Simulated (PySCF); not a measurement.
# Ionisation energy of Cf⁹⁵⁺ by level of theory

Cf⁹⁵⁺ [He] 2s1 (2S) → Cf⁹⁶⁺ 1s2 (1S), as a difference of total energies. Calculation: PySCF 2.14, in an even-tempered Gaussian basis (17 s from 91 bohr⁻², ratio 2.2; 8 p from 140 bohr⁻², ratio 2.4; 5 d from 410 bohr⁻², ratio 2.4; 5 f from 620 bohr⁻², ratio 2.4; 4 g from 930 bohr⁻², ratio 2.4); scalar relativity by spin-free X2C-1e. Correlated levels: nothing frozen; virtual orbitals above 40 to 60 times the deepest correlated orbital energy dropped. The calculations carry no spin-orbit coupling.

```json
{"method": "UHF", "ionisation energy (eV)": "38516.6"}
{"method": "LDA", "ionisation energy (eV)": "38494.1"}
{"method": "PBE", "ionisation energy (eV)": "38532.5"}
{"method": "PBE0", "ionisation energy (eV)": "38528.6"}
{"method": "r2SCAN", "ionisation energy (eV)": "38513.5"}
{"method": "r2SCANh", "ionisation energy (eV)": "38513.9"}
{"method": "TPSSh", "ionisation energy (eV)": "38527.2"}
{"method": "MP2 (all electrons)", "ionisation energy (eV)": "38516.9"}
{"method": "SCS-MP2 (all electrons)", "ionisation energy (eV)": "38516.9"}
```

For this ion Breit and QED terms and the two-electron picture change, all absent here, outweigh the differences among the correlated methods.

For comparison: 38443.5 ± 1 eV (theoretical estimate listed by NIST; NIST Atomic Spectra Database, ionization energies).
